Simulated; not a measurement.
The nobelium ion No88+, 14 electrons, occupied as [Ne] 3s2 3p2. All-electron calculation, scalar-relativistic Kohn-Sham, PBEsol, spin-polarised, spherical densities, finite nucleus; open shells are filled with parallel spins first (spin-orbit coupling, left out, can overturn this in heavy ions); Fermi nuclear charge, rms radius 5.9 fm (estimated from 0.836 A^(1/3) + 0.57 fm). Program: a radial shooting solver on a logarithmic mesh with Libxc functionals.

Unscreened Slater integrals over Kohn-Sham orbitals (cm^-1). They are taken over the spin-up orbitals.

integral     value
F0(3p,3p)  1614800
F2(3p,3p)   798820
F0(3p,3s)  1635700
G1(3p,3s)  1060900
F0(3p,2p)  2141000
F2(3p,2p)   560000
G0(3p,2p)   229770
G2(3p,2p)   254330
F0(3p,2s)  2113000
G1(3p,2s)   187290
F0(3s,3s)  1661900
F0(3s,2p)  2160200
G1(3s,2p)   237210
F0(3s,2s)  2148600
G0(3s,2s)   194000
F0(2p,2p)  4323900
F2(2p,2p)  2022500
F0(2p,2s)  4190600
G1(2p,2s)  2466300
F0(2s,2s)  4130500

Derived for the open shells (J is the average intra-shell exchange parameter used in DFT+U). 3p: J = F2/5 = 159800 cm^-1.

The run behind this took 0.12 s of wall time on one thread (processor not recorded).
